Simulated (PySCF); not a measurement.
**[ThH5]-: from structure and modes to constants**

Method: PBE0 in PySCF with Th Stuttgart RSC 1997 with ECP60, H def2-TZVP; scalar-relativistic core potentials, no spin–orbit coupling; density-fitted integrals.

The singlet minimum has C4v symmetry. Masses (u): Th 232.03805, H 1.00782.

```xyz
6
charge -1 multiplicity 1, angstrom
Th    0.0000    0.0000    0.0056
H     0.0000    0.0000    2.1776
H     1.9518    0.0000   -0.8641
H     0.0000    1.9518   -0.8641
H    -1.9518    0.0000   -0.8641
H     0.0000   -1.9518   -0.8641
```

Harmonic wavenumbers (cm⁻¹): 270.0 (e, ×2), 386.6 (b1, ×1), 530.9 (e, ×2), 546.5 (a1, ×1), 588.2 (b2, ×1), 1258.4 (b1, ×1), 1261.4 (a1, ×1), 1289.7 (e, ×2), 1437.0 (a1, ×1).

Problem. Find the principal moments of inertia and the rotational constants. What kind of rotor is it?

Solution. About the centre of mass I = 15.357, 15.474, 15.474 u Å². With B = 16.8576/I this gives 1.098, 1.089, 1.089 cm⁻¹. The molecule is a prolate symmetric top.

Problem. What is the harmonic zero-point energy?

Solution. Half the sum of all 12 wavenumbers, 9659/2 = 4830 cm⁻¹, which is 57.8 kJ/mol (1 cm⁻¹ = 0.0119627 kJ/mol).

Problem. Find the vibrational entropy and heat capacity at 298.15 K.

Solution. With u = 1.43878 ω/T, each mode gives S = R[u/(eᵘ−1) − ln(1−e⁻ᵘ)] and C = R u² eᵘ/(eᵘ−1)².
```json
{"ω (cm⁻¹)": "270.0 (×2)", "u": "1.303", "S (J/(mol K))": "6.68", "C (J/(mol K))": "7.23"}
{"ω (cm⁻¹)": "386.6", "u": "1.866", "S (J/(mol K))": "4.24", "C (J/(mol K))": "6.27"}
{"ω (cm⁻¹)": "530.9 (×2)", "u": "2.562", "S (J/(mol K))": "2.45", "C (J/(mol K))": "4.94"}
{"ω (cm⁻¹)": "546.5", "u": "2.637", "S (J/(mol K))": "2.31", "C (J/(mol K))": "4.80"}
{"ω (cm⁻¹)": "588.2", "u": "2.838", "S (J/(mol K))": "1.97", "C (J/(mol K))": "4.42"}
{"ω (cm⁻¹)": "1258.4", "u": "6.073", "S (J/(mol K))": "0.14", "C (J/(mol K))": "0.71"}
{"ω (cm⁻¹)": "1261.4", "u": "6.087", "S (J/(mol K))": "0.13", "C (J/(mol K))": "0.70"}
{"ω (cm⁻¹)": "1289.7 (×2)", "u": "6.224", "S (J/(mol K))": "0.12", "C (J/(mol K))": "0.64"}
{"ω (cm⁻¹)": "1437.0", "u": "6.934", "S (J/(mol K))": "0.06", "C (J/(mol K))": "0.39"}
```
The sums over all modes are S = 27.3 and C = 42.9 J/(mol K); the softest mode gives 24 % of the entropy (each member, where degenerate).

Other isomers or separated fragments may lie lower. The lowest empty level of this anion is unbound, so it and the gap depend on the basis. The basis has no diffuse functions, which an anion would want. No spin–orbit coupling is included, which matters more the heavier the element.

Time and hardware: the PySCF run behind this (6 atoms in its input) took 80 s of wall time on 4 threads (processor not recorded).
